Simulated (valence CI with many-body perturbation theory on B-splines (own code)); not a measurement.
## E1 transitions of At LV

Calculated by valence CI with perturbative core correlation (CI+MBPT): three valence electrons over a frozen Dirac-Fock core [Ar] 3d10, radial functions for each j: 11 s, 11 p, 10 d, 8 f, 5 g, 2 h, with the one-electron correlation potential Σ1 (screened to all orders), the two-electron term Σ2, the three-electron term Σ3, Breit, model QED; selected single and double excitations, second order for the rest, scaled by the run's own slope (own B-spline code, finite nucleus).

The last digits are not significant, and no measured levels were compared; by estimate large intervals hold to a few tenths of a per cent, small ones and those within an open d or f shell to about a per cent.

Lines 51 to 100 of 568 in falling wavelength, among levels below 1233.1 eV, chosen from the strongest by gf and those to the six lowest levels. Wavelengths and rates use the calculated energies. Electric multipoles are in the length gauge, E1 and E2 with the static RPA response of the core. Weak lines are less certain than strong ones. Lines between different terms over intervals too small for the method are left out, as are lines whose strength nearly cancels. The highest levels of a list are the least certain.

Levels are named by their leading jj configuration (3d3/2^4 stands for four electrons in 3d with j = 3/2), which in mixed levels can hold well under half, so a name can repeat and another be missing. Letters in brackets count levels of one name in rising energy.

| λ vac (Å) | Upper | Lower | A (s⁻¹) | log gf | Branch % |
| --- | --- | --- | --- | --- | --- |
| 90.37 | (4p1/2 4d3/2 4d5/2) J=7/2 [b] | (4s 4d3/2 4d5/2) J=9/2 | 5.30e+10 | -0.28 | 2.0 |
| 90.20 | (4p1/2^2 4f5/2) J=5/2 | (4s 4p1/2 4f5/2) J=7/2 | 7.82e+10 | -0.24 | 12.0 |
| 90.09 | (4p1/2 4p3/2 4f7/2) J=5/2 [a] | (4s 4p3/2 4f7/2) J=7/2 [a] | 3.58e+10 | -0.58 | 2.1 |
| 88.89 | (4p1/2 4p3/2 4f7/2) J=11/2 | (4s 4p3/2 4f7/2) J=11/2 | 3.85e+10 | -0.26 | 3.4 |
| 88.88 | (4p1/2 4p3/2 4d5/2) J=7/2 [a] | (4s 4p3/2 4d5/2) J=9/2 | 6.41e+10 | -0.22 | 4.3 |
| 88.54 | (4p1/2 4p3/2^2) J=3/2 | (4s 4p3/2^2) J=5/2 | 6.56e+10 | -0.51 | 2.3 |
| 88.33 | (4p1/2 4p3/2 4d5/2) J=5/2 [b] | (4s 4p3/2 4d5/2) J=7/2 [a] | 3.53e+10 | -0.61 | 1.5 |
| 88.28 | (4p1/2^2 4p3/2) J=3/2 | (4s 4p1/2 4p3/2) J=5/2 | 9.18e+10 | -0.37 | 9.8 |
| 87.67 | (4p1/2 4p3/2^2) J=5/2 | (4s 4p3/2^2) J=5/2 | 4.12e+10 | -0.55 | 2.1 |
| 86.81 | (4p1/2 4d3/2 4d5/2) J=5/2 [b] | (4s 4d3/2 4d5/2) J=7/2 [a] | 3.21e+10 | -0.66 | 1.1 |
| 86.38 | (4p1/2 4p3/2 4d5/2) J=9/2 | (4s 4p3/2 4d5/2) J=9/2 | 4.10e+10 | -0.34 | 4.3 |
| 85.91 | (4p1/2 4p3/2 4d3/2) J=5/2 [b] | (4s 4p3/2 4d3/2) J=7/2 | 7.07e+10 | -0.33 | 1.7 |
| 82.10 | (4p1/2^2 4p3/2) J=3/2 | (4s 4p1/2 4p3/2) J=3/2 [a] | 2.37e+10 | -1.02 | 2.5 |
| 74.36 | (4s 4p1/2 4d3/2) J=3/2 [a] | (4s 4p1/2 4p3/2) J=3/2 [b] | 2.58e+10 | -1.07 | 21.4 |
| 70.29 | (4s 4p1/2 4d3/2) J=5/2 | (4s 4p1/2 4p3/2) J=3/2 [b] | 4.20e+09 | -1.73 | 6.9 |
| 68.44 | (4s 4p1/2 4d3/2) J=3/2 [a] | (4s 4p1/2 4p3/2) J=5/2 | 8.67e+09 | -1.61 | 7.2 |
| 65.68 | (4p1/2 4d3/2 4d5/2) J=9/2 | (4p1/2 4p3/2 4d5/2) J=9/2 | 6.06e+10 | -0.41 | 16.0 |
| 64.98 | (4s 4p1/2 4d3/2) J=5/2 | (4s 4p1/2 4p3/2) J=5/2 | 3.66e+10 | -0.86 | 59.9 |
| 64.67 | (4s 4p1/2 4d3/2) J=3/2 [a] | (4s 4p1/2 4p3/2) J=3/2 [a] | 9.68e+09 | -1.61 | 8.0 |
| 64.50 | (4s 4p1/2 4d3/2) J=1/2 | (4s 4p1/2 4p3/2) J=3/2 [b] | 3.90e+09 | -2.31 | 0.1 |
| 63.72 | (4s 4p1/2 4d3/2) J=3/2 [b] | (4s 4p1/2 4p3/2) J=3/2 [b] | 1.17e+10 | -1.54 | 0.3 |
| 61.57 | (4s 4p1/2 4d3/2) J=5/2 | (4s 4p1/2 4p3/2) J=3/2 [a] | 1.79e+09 | -2.21 | 2.9 |
| 61.52 | (4s^2 4d3/2) J=3/2 | (4s^2 4p3/2) J=3/2 | 1.62e+10 | -1.43 | 0.5 |
| 59.33 | (4s 4p1/2 4d3/2) J=3/2 [b] | (4s 4p1/2 4p3/2) J=5/2 | 1.55e+09 | -2.48 | 0.0 |
| 58.37 | (4s 4p3/2 4f7/2) J=7/2 [a] | (4s 4p3/2 4d5/2) J=7/2 [a] | 6.56e+10 | -0.57 | 14.2 |
| 58.22 | (4s 4d3/2 4f7/2) J=7/2 [b] | (4s 4d3/2 4d5/2) J=5/2 [c] | 6.24e+10 | -0.60 | 2.1 |
| 57.51 | (4s 4p3/2 4f7/2) J=5/2 [a] | (4s 4p3/2 4d5/2) J=3/2 [a] | 8.31e+10 | -0.61 | 6.7 |
| 57.41 | (4s 4d3/2 4f7/2) J=3/2 | (4s 4d3/2 4d5/2) J=1/2 | 1.60e+11 | -0.50 | 5.3 |
| 57.10 | (4s 4d3/2 4f7/2) J=7/2 [b] | (4s 4d3/2 4d5/2) J=5/2 [b] | 7.00e+10 | -0.56 | 2.3 |
| 57.08 | (4s 4p1/2 4d3/2) J=1/2 | (4s 4p1/2 4p3/2) J=3/2 [a] | 1.18e+10 | -1.94 | 0.4 |
| 56.99 | (4s 4p1/2 4f7/2) J=5/2 | (4s 4p1/2 4d5/2) J=3/2 | 2.95e+11 | -0.06 | 68.0 |
| 56.86 | (4s 4p1/2 4f7/2) J=7/2 [b] | (4s 4p1/2 4d5/2) J=5/2 [b] | 2.29e+11 | -0.05 | 70.7 |
| 56.47 | (4s 4p1/2 4d3/2) J=3/2 [b] | (4s 4p1/2 4p3/2) J=3/2 [a] | 2.76e+10 | -1.28 | 0.8 |
| 56.47 | (4s 4p3/2 4f7/2) J=7/2 [a] | (4s 4p3/2 4d5/2) J=5/2 [a] | 1.53e+11 | -0.23 | 33.4 |
| 56.42 | (4s 4p1/2 4d5/2) J=5/2 [a] | (4s 4p1/2 4p3/2) J=3/2 [b] | 6.50e+09 | -1.73 | 1.1 |
| 56.35 | (4s 4d3/2 4d5/2) J=7/2 [b] | (4s 4p3/2 4d3/2) J=5/2 [b] | 7.16e+10 | -0.56 | 3.0 |
| 56.15 | (4s^2 4f7/2) J=7/2 | (4s^2 4d5/2) J=5/2 | 2.88e+11 | 0.04 | 94.8 |
| 56.08 | (4s 4d3/2 4f7/2) J=7/2 [b] | (4s 4d3/2 4d5/2) J=7/2 [b] | 6.51e+10 | -0.61 | 2.2 |
| 55.98 | (4s 4p3/2 4f7/2) J=7/2 [b] | (4s 4p3/2 4d5/2) J=7/2 [b] | 6.01e+10 | -0.65 | 3.0 |
| 55.88 | (4s 4p1/2 4f7/2) J=7/2 [a] | (4s 4p1/2 4d5/2) J=5/2 [a] | 2.76e+11 | 0.01 | 96.2 |
| 55.87 | (4p1/2^2 4f7/2) J=7/2 | (4p1/2^2 4d5/2) J=5/2 | 2.41e+11 | -0.04 | 56.3 |
| 55.80 | (4s 4d3/2 4f7/2) J=7/2 [a] | (4s 4d3/2 4d5/2) J=5/2 [a] | 1.70e+11 | -0.20 | 6.8 |
| 55.76 | (4s 4p3/2 4d5/2) J=3/2 [a] | (4s 4p3/2^2) J=3/2 | 1.53e+11 | -0.54 | 16.0 |
| 55.76 | (4s 4p3/2 4f5/2) J=5/2 | (4s 4p3/2 4d5/2) J=3/2 [a] | 9.29e+10 | -0.59 | 5.2 |
| 55.72 | (4s 4d3/2 4f7/2) J=5/2 [a] | (4s 4d3/2 4d5/2) J=3/2 | 2.21e+11 | -0.21 | 8.4 |
| 55.70 | (4s 4p3/2 4f7/2) J=9/2 [b] | (4s 4p3/2 4d5/2) J=7/2 [b] | 1.16e+11 | -0.27 | 6.2 |
| 55.69 | (4s 4p1/2 4f7/2) J=9/2 | (4s 4p1/2 4d5/2) J=7/2 | 2.31e+11 | 0.03 | 87.1 |
| 55.66 | (4p1/2 4p3/2 4f7/2) J=7/2 [b] | (4p1/2 4p3/2 4d5/2) J=5/2 [a] | 1.70e+11 | -0.20 | 12.2 |
| 55.65 | (4s 4d5/2 4f7/2) J=7/2 | (4s 4p3/2 4f7/2) J=5/2 [b] | 8.65e+10 | -0.49 | 9.5 |
| 55.62 | (4s 4d3/2 4f7/2) J=5/2 [b] | (4s 4p3/2 4f5/2) J=3/2 [a] | 1.32e+11 | -0.43 | 4.3 |

Run time: the calculation behind this took 76 s of wall time on one thread of Arm Neoverse V2. The host was shared, so the time is rough.
